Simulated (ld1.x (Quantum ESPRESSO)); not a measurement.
**Cl: PAW pseudisation with PW91, non-relativistic reference atom.**

ld1.x (Quantum ESPRESSO) 7.5 was run on this input:

```
&input
   title='Cl', zed=17., rel=0, dft='PW91', iswitch=3,
   config='[Ne] 3s2 3p4',
   nld=2, rlderiv=1.55, eminld=-4.0, emaxld=5.0, deld=0.02
 /
 &inputp
   pseudotype=3, lpaw=.true., tm=.true., lloc=-1, rcloc=1.30,
   nlcc=.true., new_core_ps=.true., rcore=0.90,
   which_augfun='BESSEL', rmatch_augfun=0.85,
   file_pseudopw='Cl.UPF', file_wfcaegen='ae.wfc', file_wfcncgen='nc.wfc', file_beta='beta', file_chi='chi', file_wfcusgen='us.wfc'
 /
4
3S  1  0   2.00   0.00  0.90  1.00  0.0
3S  1  0   0.00  -1.95  0.90  1.00  0.0
3P  2  1   4.00   0.00  1.00  1.40  0.0
3P  2  1   0.00   0.05  1.00  1.40  0.0
 &test
   configts(1)='3s2 3p4'
 /
```

Command:

```bash
ld1.x < Cl.in > Cl.out
```

The program printed (shortened: banner, matrices, multipoles, cross overlaps and the repeated all-electron block are left out):

```
[... start of the log left out ...]
     normalization and overlap integrals

     s(1S/1S) =  1.000000  <r> =   0.0914  <r2> =    0.0112  r(max) =   0.0596
     s(2S/2S) =  1.000000  <r> =   0.4463  <r2> =    0.2366  r(max) =   0.3649
     s(2P/2P) =  1.000000  <r> =   0.4073  <r2> =    0.2067  r(max) =   0.3025
     s(3S/3S) =  1.000000  <r> =   1.4941  <r2> =    2.5800  r(max) =   1.2735
     s(3P/3P) =  1.000000  <r> =   1.7058  <r2> =    3.4394  r(max) =   1.3900

     ------------------------ End of All-electron run ------------------------

     --------------------- Generating PAW atomic setup --------------------

      Generating local potential from pseudized AE potential:
      Matching radius rcloc =   1.3000

      Local pseudo, rcloc= 1.306 Estimated cut-off energy=    13.96 Ry

      Computing core charge for nlcc:

       r > 0.91 : true rho core
      Core charge pseudized with two Bessel functions
      Integrated core pseudo-charge :   3.65
      Wfc-us  3S rcutus= 0.992  Estimated cut-off energy=   120.85 Ry
      Wfc-us  3S rcutus= 0.992  Estimated cut-off energy=   121.27 Ry
      Wfc-us  3P rcutus= 1.407  Estimated cut-off energy=    37.86 Ry
      Wfc-us  3P rcutus= 1.407  Estimated cut-off energy=    40.80 Ry

     Required augmentation: BESSEL   radius:    0.850000
     Suggested rho cutoff for augmentation:  74.77 Ry

 %%%%%%%%%%%%%%%%%%%%%%%%%%%%%%%%%%%%%%%%%%%%%%%%%%%%%%%%%%%%%%%%%%%%%%%%%%%%%%
     Error in routine new_paw_hamiltonian (1):
     negative rho
 %%%%%%%%%%%%%%%%%%%%%%%%%%%%%%%%%%%%%%%%%%%%%%%%%%%%%%%%%%%%%%%%%%%%%%%%%%%%%%

     stopping ...
```

The run stopped because the spherical valence density built from the smooth waves and the augmentation charge turned negative at some radius.

The run took about 0.11 s on one core of a shared server CPU.
